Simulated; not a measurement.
Correlation energies from several functionals, in hartree. Species: Cd [Kr] 4d10 5s2; Rb+ [Kr]; F5+ [He] 2s2; Ra+ [Rn] 7s1; Si3+ [Ne] 3s1. All-electron calculation, non-relativistic Kohn-Sham, exchange-only B88, spin-polarised, spherical densities, point nucleus. Program: a radial shooting solver on a logarithmic mesh with Libxc functionals. Every spin shell is full or empty, so the densities are truly spherical. Functionals are evaluated on that one density, not self-consistently.

functional       Cd      Rb+       F5+      Ra+      Si3+
PW92        -4.5488  -3.3255  -0.32139  -9.1459  -0.90808
VWN5        -4.5686  -3.3404  -0.32290  -9.1820  -0.91276
PZ          -4.5470  -3.3236  -0.32074  -9.1567  -0.90504
Wigner      -2.5592  -1.9182  -0.20873  -4.6783  -0.54686
LYP         -2.4236  -1.7728  -0.12683  -4.7312  -0.45504
P86         -2.8727  -2.0359  -0.12822  -6.0764  -0.45254
PW91        -2.7348  -1.9419  -0.11994  -5.7950  -0.44515
AM05        -4.2329  -3.0752  -0.28203  -8.6302  -0.81943
OP (B88)    -2.3486  -1.7151  -0.13838  -4.6413  -0.44255
revTPSS     -2.5672  -1.8200  -0.10877  -5.4437  -0.41096
B95         -3.0753  -2.1564  -0.13843  -6.7347  -0.48027

Cost: 5 timed runs behind this took 0.06 to 0.27 s of wall time each (median 0.15 s), on one thread (processor not recorded).
